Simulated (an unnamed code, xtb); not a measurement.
Relative energy of two isomers of C4H2Cl2F2

We compare a, `C=C(Cl)/C(F)=C(/F)Cl`, a singlet, with b, `FC(F)(Cl)C#CCCl`, a singlet. Both are isolated molecules in the gas phase, relaxed with PBE-D3(BJ)/def2-SVP; the shapes shown needn't be the lowest conformers.

a (Å):

```yaml
atoms:
  - { symbol: C, position_ang: [-0.5986, -1.2632, 0.1586] }
  - { symbol: C, position_ang: [-0.4759, -0.0454, -0.4198] }
  - { symbol: C, position_ang: [-1.5032, 0.9842, -0.2586] }
  - { symbol: C, position_ang: [-1.6180, 2.2614, -0.7280] }
  - { symbol: Cl, position_ang: [0.9341, 0.3168, -1.3806] }
  - { symbol: Cl, position_ang: [-0.5320, 3.1337, -1.7216] }
  - { symbol: F, position_ang: [-2.5393, 0.5760, 0.5104] }
  - { symbol: F, position_ang: [-2.7025, 2.9628, -0.3958] }
  - { symbol: H, position_ang: [0.1822, -2.0233, 0.0262] }
  - { symbol: H, position_ang: [-1.4832, -1.4972, 0.7646] }
```

b (Å):

```yaml
atoms:
  - { symbol: C, position_ang: [-3.0453, 0.1661, -0.5924] }
  - { symbol: C, position_ang: [-1.6370, 0.4893, -0.3850] }
  - { symbol: C, position_ang: [-0.4602, 0.7682, -0.2055] }
  - { symbol: C, position_ang: [0.9340, 1.0985, 0.0070] }
  - { symbol: Cl, position_ang: [-3.1917, -1.3496, -1.5640] }
  - { symbol: Cl, position_ang: [2.0559, -0.0985, -0.7634] }
  - { symbol: F, position_ang: [-3.6875, -0.0177, 0.5855] }
  - { symbol: F, position_ang: [-3.6873, 1.1597, -1.2513] }
  - { symbol: H, position_ang: [1.1719, 1.1206, 1.0896] }
  - { symbol: H, position_ang: [1.1719, 2.0931, -0.4212] }
```

Quicker runs give these differences E(b) − E(a): GFN2-xTB +8.0 kcal/mol; HF/STO-3G −9.2 kcal/mol (at GFN2-xTB geometries); r2SCAN-D4/def2-SVP +8.4 kcal/mol (at GFN2-xTB geometries).

Estimate which is lower in electronic energy at CCSD(T)/def2-SVP + ΔMP2/def2-TZVPP, and by roughly how much.

The CCSD(T)/def2-SVP + ΔMP2/def2-TZVPP calculation puts structure a lower, by 4.5 kcal/mol.

How the difference moves with the method:

```json
{"level": "GFN2-xTB", "geometry": "GFN2-xTB", "E(b) − E(a) (kcal/mol)": "+8.0", "departure from the last row (kcal/mol)": "+3.5", "job, with rough time for the two": "optimisation"}
{"level": "HF/STO-3G", "geometry": "GFN2-xTB", "E(b) − E(a) (kcal/mol)": "−9.2", "departure from the last row (kcal/mol)": "−13.7", "job, with rough time for the two": "single point, 1.3 s"}
{"level": "r2SCAN-D4/def2-SVP", "geometry": "GFN2-xTB", "E(b) − E(a) (kcal/mol)": "+8.4", "departure from the last row (kcal/mol)": "+3.9", "job, with rough time for the two": "single point, 7.2 s"}
{"level": "PBE-D3(BJ)/def2-SVP", "geometry": "PBE-D3(BJ)/def2-SVP", "E(b) − E(a) (kcal/mol)": "+10.5", "departure from the last row (kcal/mol)": "+6.0", "job, with rough time for the two": "optimisation, 25 s"}
{"level": "HF/def2-SVP", "geometry": "PBE-D3(BJ)/def2-SVP", "E(b) − E(a) (kcal/mol)": "−1.5", "departure from the last row (kcal/mol)": "−5.9", "job, with rough time for the two": "part of the CCSD(T) run"}
{"level": "MP2/def2-SVP", "geometry": "PBE-D3(BJ)/def2-SVP", "E(b) − E(a) (kcal/mol)": "+0.2", "departure from the last row (kcal/mol)": "−4.3", "job, with rough time for the two": "part of the CCSD(T) run"}
{"level": "CCSD(T)/def2-SVP", "geometry": "PBE-D3(BJ)/def2-SVP", "E(b) − E(a) (kcal/mol)": "+3.7", "departure from the last row (kcal/mol)": "−0.7", "job, with rough time for the two": "single point"}
{"level": "CCSD(T)/def2-SVP + ΔMP2/def2-TZVPP", "geometry": "PBE-D3(BJ)/def2-SVP", "E(b) − E(a) (kcal/mol)": "+4.5", "departure from the last row (kcal/mol)": "", "job, with rough time for the two": "single point, 1.8 min"}
```

As drawn, b has 1 C–C, 1 C≡C in place of 2 C=C.

HF/STO-3G, HF/def2-SVP put the two in the other order. MP2/def2-SVP finds them nearly level. The largest departure from CCSD(T)/def2-SVP + ΔMP2/def2-TZVPP is that of HF/STO-3G, 13.7 kcal/mol. The last row adds to CCSD(T) the change of the MP2 difference between the two basis sets, here +0.7 kcal/mol.

With thermal terms from frequencies at re-optimised GFN2-xTB minima (ideal gas, soft modes damped towards free rotors, one conformer each, 298.15 K, 1 atm): the zero-point term adds −0.3 kcal/mol; ΔH is +4.4 and ΔG +3.2 kcal/mol.

The correlated steps freeze 16 core orbitals. Run with the unnamed code, xtb 6.7.1; the last row on 2 threads of Intel(R) Xeon(R) Processor @ 2.70GHz on a shared host.

Wall times with 10 atoms in the input: unnamed code (10 runs), 0.61 to 36 s each. They ran on 2 threads of Intel Xeon at 2.7 GHz. Each time covers all that its run computed. The machines were shared, so the times are rough. The unnamed code was a development build.
